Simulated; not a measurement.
Reactions of CH₈BClSi₂, SMILES `B[SiH2][SiH](C)Cl`.

Calculated with an electronic-structure code (gas phase, PBE0-D4/def2-TZVP geometries, no zero-point term in ΔE). CBS: MP2 limit from def2 TZ/QZ plus the TZ coupled-cluster correction, frozen cores. This one scheme is used for every species. DFT in def2-TZVPP. Each species was taken in one conformer, which may not be the lowest. Close contacts that the SMILES don't draw, and that count in the energies: Cl···B 2.25 Å in `B[SiH2][SiH](C)Cl`; H···B 1.28 Å in `B[SiH2]CB[SiH3]`; Cl···B 2.28 Å in `B[SiH2][SiH2]Cl`.

```csv
reaction,CCSD(T)/CBS(def2) (kJ/mol)
`B[SiH2][SiH](C)Cl` + `BO` → `BO[SiH2]B` + `C[SiH2]Cl`,-78
`B[SiH2][SiH](C)Cl` + H₂O → `B[SiH2]O` + `C[SiH2]Cl`,-77
`B[SiH2][SiH](C)Cl` + `CB[SiH3]` → `B[SiH2]CB[SiH3]` + `C[SiH2]Cl`,-61
`B[SiH2][SiH](C)Cl` + `S[Si]S` → `CS[Si]S` + `B[SiH2][SiH2]Cl`,?
`B[SiH2][SiH](C)Cl` + `CCC(C)S` → `CCC(C)(C)S` + `B[SiH2][SiH2]Cl`,42
```

Question: Fill in the missing values. (Best estimate.)

Answer: The calculation gave: `B[SiH2][SiH](C)Cl` + `S[Si]S` → `CS[Si]S` + `B[SiH2][SiH2]Cl`: +58.9 kJ/mol.

Largest T1 diagnostic: 0.015, for `S[Si]S`.

Wall-clock times of runs on species here: PBE0-D4/def2-TZVP vibrational analysis (9 runs), 0.8 s to 4.3 min each. They ran on 2 to 4 threads of various Arm Neoverse and Intel Xeon processors (where recorded). Some shared hosts; development build.
